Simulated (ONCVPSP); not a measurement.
## actinium ONCV: all-electron and pseudo phase curves

* Element: Ac (Z = 89)
* Generator: ONCVPSP 4.0.1
* Type: optimised norm-conserving Vanderbilt (ONCV)
* Functional: LDA (Perdew-Zunger)
* Relativity: scalar-relativistic
* Frozen core: [Xe] 4f14 5d10
* Valence charge: 11
* Reference configuration: 6s2 6p6 6d1 7s1.5 7p0.5
* Partial waves: 6s+7s: rc 2.35 bohr, ncon 4, nbas 7, qcut 4.2 1/bohr, 2 projectors; 6p+7p: rc 3.50 bohr, ncon 4, nbas 8, qcut 3.4 1/bohr, 2 projectors; 6d: rc 4.00 bohr, ncon 3, nbas 8, qcut 3.6 1/bohr, 2 projectors, debl 0.5 Ha; f scattering state at 0.09 Ha: rc 4.10 bohr, ncon 3, nbas 8, qcut 2.7 1/bohr, 2 projectors, debl 2.5 Ha
* Local potential: polynomial inside 1.60 bohr (lpopt 5, dvloc0 0 Ha)
* Core correction: Teter function, fcfact 4.75, rcfact 1.35

In the f channel the program set the typed energies aside and used -0.027, 2.473 Ha.

The phase is arctan(r·R′/R) of the radial function R(r), unwrapped; energies in Ha, scanned from -3 to 5 Ha. A pole is an energy at which the radial function vanishes at the test radius. The pseudo phase is shifted by a multiple of π to meet the all-electron one at the reference energy, and phase errors are pseudo minus all-electron; the curves can meet again beyond the range given. Levels narrower than the energy grid can be missing from the lists of poles. Where the grid stepped over a known ghost or core level, its pole and its step of π were put in at the level’s energy.

```json
{"channel": "s", "radius (bohr)": "2.38", "reference energy (Ha)": "-0.17", "poles, all-electron": "-1.19, 3.88", "poles, pseudo": "-1.19, 3.87", "unbroken range about the reference energy with phases within 0.05 rad": "the whole range", "phase error 1 Ha above the reference energy (rad)": "+0.012"}
{"channel": "p", "radius (bohr)": "3.56", "reference energy (Ha)": "-0.06", "poles, all-electron": "-0.71, 1.29, 4.30", "poles, pseudo": "-0.71, 1.17, 1.70, 4.48", "unbroken range about the reference energy with phases within 0.05 rad": "below 1.3", "phase error 1 Ha above the reference energy (rad)": "-0.010"}
{"channel": "d", "radius (bohr)": "4.06", "reference energy (Ha)": "-0.11", "poles, all-electron": "-2.97, 0.07, 1.56, 3.92", "poles, pseudo": "0.07, 1.56, 3.32, 4.59", "unbroken range about the reference energy with phases within 0.05 rad": "-3.0 to 2.3", "phase error 1 Ha above the reference energy (rad)": "-0.000"}
{"channel": "f", "radius (bohr)": "4.15", "reference energy (Ha)": "-0.03", "poles, all-electron": "0.00, 0.98, 2.64, 4.99", "poles, pseudo": "0.01, 2.79", "unbroken range about the reference energy with phases within 0.05 rad": "0.0 to 0.0", "phase error 1 Ha above the reference energy (rad)": "+0.557"}
```

Note: ghosts flagged at negative energy: s at -2.53 eV; GHOST(+) flagged for p at 37.3 eV, f at 66.5 eV. A true bound ghost makes a file unfit for plane-wave use.

Phases in the d channel:

```csv
E (Ha),all-electron,pseudo
-2.98,4.598,1.456
-2.54,1.445,1.445
-2.10,1.430,1.430
-1.66,1.408,1.408
-1.22,1.372,1.372
-0.78,1.295,1.295
-0.34,0.879,0.879
0.10,-1.604,-1.604
0.54,-2.473,-2.473
0.98,-4.499,-4.499
1.42,-4.679,-4.680
1.86,-4.778,-4.781
2.30,-4.992,-5.035
2.74,-7.439,-7.591
3.18,-7.750,-7.814
3.62,-7.823,-8.098
4.06,-7.868,-10.915
4.50,-7.919,-10.986
4.94,-8.040,-11.031
```

The ONCVPSP run behind this took 4.9 s on one thread (processor not recorded).
